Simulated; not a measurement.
`BC(C)(Cl)Cl` → `Cl[C]Cl` + `BC` at 298.15 K and 1 bar (formal loss of a carbene).

Computed with an electronic-structure code on PBE0-D4/def2-TZVP structures; ΔE is electronic, products minus reactants. CBS: MP2 limit from def2 TZ/QZ plus the TZ coupled-cluster correction, frozen cores. This one scheme is used for every species. Close contacts that the SMILES don't draw, and that count in the energies: Cl···B 2.11 Å in `BC(C)(Cl)Cl`.

```tsv
species	CCSD(T)/CBS energy (Eh)	H − E (kJ/mol)	S (J/(mol·K))
`BC(C)(Cl)Cl`	-1023.44722	197.4	328.6
`Cl[C]Cl`	-957.49147	22.6	264.6
`BC`	-65.83255	158.6	247.5
```

H − E and S are ideal-gas, rigid-rotor, harmonic terms from PBE0-D4/def2-TZVP, for one conformer and one mirror image of each species. 1 Eh = 2625.50 kJ/mol, R = 8.31446 J/(mol·K).

Q: By hand: ΔE, ΔH, ΔS and ΔG.

A: ΔE = (-957.49147) + (-65.83255) − (-1023.44722) = 0.12320 Eh = 323.5 kJ/mol. Δ(H − E) = 22.6 + 158.6 − 197.4 = -16.2, so ΔH = 307.3 kJ/mol. ΔS = 264.6 + 247.5 − 328.6 = 183.5 J/(mol·K). ΔG = 307.3 − 298.15 × (183.5)/1000 = 252.6 kJ/mol.

Q: By hand: the equilibrium constant, and the temperature at which ΔG would vanish if ΔH and ΔS stayed fixed.

A: log₁₀ K = −ΔG/(RT ln 10) = -44.3. ΔG = 0 at ΔH/ΔS = 1675 K.

The number of gas molecules changes by +1, which sets the sign of ΔS. A doubt of 5 kJ/mol in ΔE shifts log₁₀ K by 0.9 here. Other conformers and mirror images would add mixing entropy, several J/(mol·K) or more a flexible species. These are equilibria of isolated gas molecules and say nothing of rates. Largest T1 diagnostic: 0.020 (customary marks: 0.02 for closed shells, 0.045 for open ones).

Wall-clock times of runs on species here (3 to 10 atoms): PBE0-D4/def2-TZVP relaxation (3 runs), 6.5 to 34 s each; PBE0-D4/def2-TZVP vibrational analysis (3 runs), 6 s to 2.4 min each. They ran on 2 to 4 threads of Arm Neoverse V1 (where recorded). Some hosts were shared, and the program was a development build.
